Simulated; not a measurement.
```yaml
crystal:
  periodic: [false, false, false]
  atoms:
    - {symbol: C, position_ang: [4.208873, 0.381569, 0.204041]}
    - {symbol: C, position_ang: [2.949016, -0.482925, 0.206827]}
    - {symbol: C, position_ang: [1.660878, 0.323273, -0.017433]}
    - {symbol: C, position_ang: [0.469475, -0.621170, 0.036093]}
    - {symbol: N, position_ang: [-0.910543, 0.011775, -0.002164]}
    - {symbol: C, position_ang: [-1.042641, 1.035225, 1.084223]}
    - {symbol: C, position_ang: [-1.947022, -1.087667, 0.185685]}
    - {symbol: C, position_ang: [-3.251995, -0.562689, -0.407769]}
    - {symbol: C, position_ang: [-2.820901, 0.469291, -1.475035]}
    - {symbol: C, position_ang: [-1.305238, 0.581066, -1.376798]}
    - {symbol: H, position_ang: [4.342694, 0.916181, -0.761848]}
    - {symbol: H, position_ang: [5.123358, -0.222346, 0.381468]}
    - {symbol: H, position_ang: [4.161802, 1.150923, 1.003688]}
    - {symbol: H, position_ang: [3.032754, -1.275806, -0.571080]}
    - {symbol: H, position_ang: [2.841656, -0.997758, 1.188120]}
    - {symbol: H, position_ang: [1.700549, 0.878734, -0.984328]}
    - {symbol: H, position_ang: [1.593660, 1.074038, 0.795723]}
    - {symbol: H, position_ang: [0.508450, -1.178478, 1.002745]}
    - {symbol: H, position_ang: [0.468604, -1.321489, -0.839981]}
    - {symbol: H, position_ang: [-0.651079, 0.582634, 2.028254]}
    - {symbol: H, position_ang: [-2.115586, 1.318516, 1.154415]}
    - {symbol: H, position_ang: [-0.462722, 1.932095, 0.781001]}
    - {symbol: H, position_ang: [-1.575944, -1.924135, -0.464874]}
    - {symbol: H, position_ang: [-1.941916, -1.375452, 1.257963]}
    - {symbol: H, position_ang: [-3.902165, -0.102535, 0.371031]}
    - {symbol: H, position_ang: [-3.787743, -1.427095, -0.906930]}
    - {symbol: H, position_ang: [-3.079492, 0.049869, -2.499829]}
    - {symbol: H, position_ang: [-3.310103, 1.457910, -1.303152]}
    - {symbol: H, position_ang: [-0.885383, 1.613714, -1.446504]}
    - {symbol: H, position_ang: [-0.820206, -0.136867, -2.103226]}
    - {symbol: Br, position_ang: [0.748914, -1.060398, 3.479675]}
basis:
  gaussian: {orbitals: def2-TZVP, initial_orbitals: start.molden}
total_charge: -1
magnetization: {spin_polarized: true, initial_magnetization: 1}
hamiltonian: {xc: pbe0, dispersion: d4}
scf: {omitted_lower_state_checks: [starts]}
output: {orbitals: {seedname: orbitals}}
```

The file start.molden holds the orbitals of an earlier run on this structure, at another level or in another basis.

```sh
$ dft run in.yaml --threads 4 --pin off --events-out ev --progress --plain --max-ram 6963MiB
```

(1) Does this run fit into the memory that it is given?

Answers

(1) No. It has 478 basis functions, and the program plans for 8 GiB where 7 GiB are given.

Time and hardware: the PBE0-D4/def2-TZVP single point behind this (31 atoms in its input) lasted 13 s of wall time on 4 threads of Arm Neoverse V1. The host was shared with other jobs. The program was a development build.
